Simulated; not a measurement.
Species: Mc. Configuration: [Rn] 5f14 6d10 7s2 7p3 (a chosen configuration; the ground configuration is not known).

Calculated with a radial shooting solver on a logarithmic mesh with Libxc functionals: non-relativistic Kohn-Sham, LDA (Slater exchange, Perdew-Wang correlation), spin-polarised, spherical densities, point nucleus; open shells are filled with parallel spins first (spin-orbit coupling, left out, can overturn this in heavy ions); relativity is left out, which matters for an element this heavy.

Energy parts (Ry):
part                        energy
total                  -87152.9167
kinetic                 87134.2211
electron-nucleus      -206415.7351
Hartree                 33353.9841
exchange-correlation    -1225.3868

Orbitals (lengths in bohr, moments of r in powers of bohr; <r^-3> diverges for s and p1/2; r(max) is where P^2 peaks; r(90%) holds 90 % of the orbital's charge):
orbital  occ.  eigenvalue (Ry)    r(max)  r(90%)      <r>  <r^-3>
1s up       1        -11729.88  0.008728  0.0233  0.01313       -
1s down     1        -11729.88  0.008728  0.0233  0.01313       -
2s up       1        -2130.158   0.04695  0.0834  0.05453       -
2s down     1        -2130.157   0.04695  0.0834  0.05453       -
2p up       3        -2076.215   0.03622  0.0738  0.04586   56400
2p down     3        -2076.213   0.03622  0.0738  0.04586   56400
3s up       1        -579.9245    0.1252   0.194   0.1335       -
3s down     1        -579.9236    0.1252   0.194   0.1335       -
3p up       3        -552.1246    0.1168   0.187   0.1259   13370
3p down     3        -552.1235    0.1168   0.187   0.1259   13370
3d up       5        -499.9674   0.09014   0.166   0.1082    2491
3d down     5        -499.9665   0.09014   0.166   0.1082    2491
4s up       1        -166.7876    0.2656   0.389   0.2745       -
4s down     1        -166.7862    0.2656   0.389   0.2745       -
4p up       3        -152.9563    0.2608   0.388   0.2711    3834
4p down     3        -152.9549    0.2608   0.388   0.2711    3834
4d up       5        -126.8698    0.2466   0.383   0.2618   675.0
4d down     5        -126.8685    0.2466   0.383   0.2618   675.0
4f up       7        -90.02339    0.2010   0.362   0.2399   193.7
4f down     7        -90.02213    0.2010   0.362   0.2399   193.7
5s up       1        -42.45725    0.5158   0.745   0.5319       -
5s down     1        -42.45475    0.5158   0.745   0.5319       -
5p up       3        -36.30186    0.5225   0.765   0.5428    1110
5p down     3        -36.29923    0.5225   0.765   0.5428    1111
5d up       5        -25.04140    0.5360   0.814   0.5682   176.9
5d down     5        -25.03848    0.5360   0.814   0.5682   176.9
5f up       7        -10.42647    0.5615   0.937   0.6309   39.99
5f down     7        -10.42285    0.5615   0.937   0.6308   40.00
6s up       1         -7.72056     1.019    1.52    1.086       -
6s down     1         -7.71332     1.020    1.52    1.085       -
6p up       3         -5.56527     1.074    1.65    1.164   237.6
6p down     3         -5.55670     1.074    1.65    1.163   237.9
6d up       5         -2.08216     1.237    2.09    1.426   27.00
6d down     5         -2.06294     1.236    2.07    1.417   27.30
7s up       1         -0.79624     2.371    3.93    2.719       -
7s down     1         -0.70362     2.343    3.94    2.709       -
7p up       3         -0.37809     2.798    4.92    3.331   21.51
7p down     0         -0.28411     2.786    5.16    3.427   20.98

The highest occupied level is 7p up at -5.144 eV. Virial ratio -V/T = 2.00021. The density falls to 0.001 e/bohr^3 at r = 5.09 bohr. Spin moment in Bohr magnetons: 3. The electron density at the nucleus is 1.105e+06 e/bohr^3. Summed over all electrons, <r^2> = 104.4 bohr^2, which gives a Langevin (diamagnetic) susceptibility term of -82.7 x 10^-6 cm^3/mol. The spin density at the nucleus is -1.443 e/bohr^3 (1s -0.063, 2s 0.009, 3s 0.012, 4s -0.004, 5s -0.020, 6s -0.109, 7s -1.267).

Time and hardware: the run behind this took 0.54 s of wall time on one thread (processor not recorded).
